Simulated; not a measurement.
Results of a calculation; reference values are marked as such.
Ts I, configuration [Rn] 5f14 6d10 7s2 7p5 (a chosen configuration; the ground configuration is not known). Level of theory: scalar-relativistic Kohn-Sham, MS2 meta-GGA, spin-polarised, spherical densities, finite nucleus; open shells are filled with parallel spins first (spin-orbit coupling, left out, can overturn this in heavy ions); meta-GGA in the generalised Kohn-Sham scheme; Fermi nuclear charge, rms radius 6.13 fm (estimated from 0.836 A^(1/3) + 0.57 fm) (a radial shooting solver on a logarithmic mesh with Libxc functionals).

Local quantities along the radius. ELF = 1/(1 + alpha^2) is the electron localisation function; alpha = (tau - tau_W)/tau_unif compares the Pauli kinetic energy density with that of the uniform gas (summed over spins). tau is taken from the large components.

| r (bohr) | ELF | alpha |
|---|---|---|
| 0.0005044 | 1.000 | 0.009518 |
| 0.000689 | 1.000 | 0.01223 |
| 0.0009489 | 1.000 | 0.01641 |
| 0.001307 | 0.999 | 0.02310 |
| 0.001785 | 0.999 | 0.03414 |
| 0.002458 | 0.997 | 0.05502 |
| 0.003386 | 0.991 | 0.09786 |
| 0.004625 | 0.964 | 0.1920 |
| 0.00637 | 0.846 | 0.4264 |
| 0.008772 | 0.533 | 0.9363 |
| 0.01198 | 0.334 | 1.413 |
| 0.0165 | 0.461 | 1.081 |
| 0.02273 | 0.713 | 0.6348 |
| 0.03105 | 0.737 | 0.5980 |
| 0.04276 | 0.458 | 1.087 |
| 0.05888 | 0.394 | 1.241 |
| 0.08044 | 0.673 | 0.6978 |
| 0.1108 | 0.543 | 0.9166 |
| 0.1526 | 0.381 | 1.276 |
| 0.2084 | 0.691 | 0.6683 |
| 0.287 | 0.447 | 1.113 |
| 0.3921 | 0.429 | 1.153 |
| 0.54 | 0.633 | 0.7617 |
| 0.7436 | 0.437 | 1.136 |
| 1.016 | 0.540 | 0.9223 |
| 1.399 | 0.513 | 0.9739 |
| 1.927 | 0.450 | 1.105 |
| 2.632 | 0.561 | 0.8853 |
| 3.625 | 0.557 | 0.8913 |
| 4.992 | 0.254 | 1.712 |
| 6.819 | 0.025 | 6.219 |
| 9.391 | 0.000 | 49.21 |

On this mesh the ELF has minima near r = 0.012, 0.050, 0.13, 0.34, 0.74, 1.9 bohr, which separate the shells, and maxima near 0.026 (0.76), 0.094 (0.68), 0.21 (0.69), 0.54 (0.63), 1.2 (0.56), 3.1 (0.60).

Cost: the run behind this took 0.37 s on one thread (processor not recorded).
